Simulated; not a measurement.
The numbers below are computed, except where a source is named.
Task: Neutral californium: order these configurations by energy. Code: a radial shooting solver on a logarithmic mesh with Libxc functionals. Model: scalar-relativistic Kohn-Sham, BLYP, spin-polarised, spherical densities, finite nucleus; Fermi nuclear charge, rms radius of each element as measured or else 0.836 A^(1/3) + 0.57 fm. Open shells are filled with parallel spins first. [Rn] 5f10 6d1 7s1; [Rn] 5f10 7s1 7p1; [Rn] 5f10 7s2; [Rn] 5f9 6d1 7s2; [Rn] 5f9 7s2 7p1.

Result: From the lowest, in eV above it: [Rn] 5f10 7s2 0.000; [Rn] 5f10 6d1 7s1 2.703; [Rn] 5f10 7s1 7p1 2.884; [Rn] 5f9 6d1 7s2 3.102; [Rn] 5f9 7s2 7p1 4.455.

Cost: 5 timed runs behind this took 0.29 to 2.6 s of wall time each (median 0.3 s), on one thread (processor not recorded).
